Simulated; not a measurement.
Computed with an electronic-structure code on PBE0-D4/def2-TZVP structures; ΔE is electronic, products minus reactants. CCSD(T)/CBS is the MP2 limit (def2-TZVPP, def2-QZVPP) plus CCSD(T) − MP2 in def2-TZVPP, frozen cores. This one scheme is used for every species.

`[SiH3][Si]1(Cl)CN1` + H₂ → `Cl[SiH]1CN1` + SiH₄  (hydrogenolysis of the Si–Si bond)

`[SiH3][Si]1(Cl)CN1`:

Z-matrix (Å, degrees):
```
Si
Si 1 2.323
H 1 1.486 2 109.4
H 1 1.485 2 108.7 3 120.2
H 1 1.485 2 109.2 3 -119.8
Cl 2 2.061 1 110.6 3 64.6
C 2 1.831 1 129.4 3 -140.0
N 2 1.705 1 119.1 3 -79.7
H 7 1.087 2 125.4 1 -3.2
H 7 1.090 2 115.6 1 -154.6
H 8 1.008 2 130.0 1 131.3
```

H₂:

Z-matrix (Å, degrees):
```
H
H 1 0.746
```

`Cl[SiH]1CN1`:

```xyz
8

Cl    0.723    1.490    1.942
Si    0.576    0.736    0.047
C    -0.012   -0.974   -0.158
N    -0.895    0.176   -0.571
H     1.475    1.503   -0.829
H     0.261   -1.645   -0.969
H    -0.291   -1.500    0.756
H    -1.837    0.214   -0.217
```

SiH₄:

Cartesian coordinates in Å:
```
Si 0.000 0.000 0.000
H 1.171 -0.088 0.908
H -0.048 -1.206 -0.864
H 0.121 1.212 -0.849
H -1.245 0.082 0.805
```

```csv
species,HF/CBS(def2) energy (Eh)
`[SiH3][Si]1(Cl)CN1`,-1133.30330
H₂,-1.13356
`Cl[SiH]1CN1`,-843.18552
SiH₄,-291.26912
```

Q: Work out ΔE.

A: ΔE = (-843.18552) + (-291.26912) − (-1133.30330) − (-1.13356) = -0.01778 Eh = -46.7 kJ/mol. CCSD(T)/CBS gives -12.0 kJ/mol.

Largest T1 diagnostic among the species: 0.012.

In def2-TZVPP, CCSD(T) changes the Hartree–Fock value by +30.6 kJ/mol (the triples alone add +6.2 kJ/mol) and MP2 changes it by +32.5 kJ/mol. The D4 term adds +12.0 kJ/mol with B3LYP and +6.9 kJ/mol with PBE0; it sums over pairs of atoms, weighted by their polarisabilities, and B3LYP, whose exchange is more repulsive, gets the larger term. From PBE to PBE0 (25 % exact exchange), in def2-TZVPP and without D4, ΔE moves by −6.7 kJ/mol.

B3LYP here is the variant with VWN-RPA as its local correlation; programs differ in this.

Wall times of runs on species here (2 to 11 atoms): PBE0-D4/def2-TZVPP single point (4 runs), 0.05 to 3.6 s each on 2 to 4 threads; PBE0-D4/def2-TZVP vibrational analysis (3 runs), 0.15 s to 2.3 min each on 2 threads; PBE0-D4/def2-TZVP relaxation (4 runs), 0.15 to 37 s each on 2 to 4 threads; CCSD(T)/def2-TZVPP single point (4 runs), 0.1 to 97 s each on 2 to 4 threads. They ran on Intel Xeon Platinum 8259CL or Intel Xeon Platinum 8488C (where recorded). Some hosts were shared, and the program was a development build.
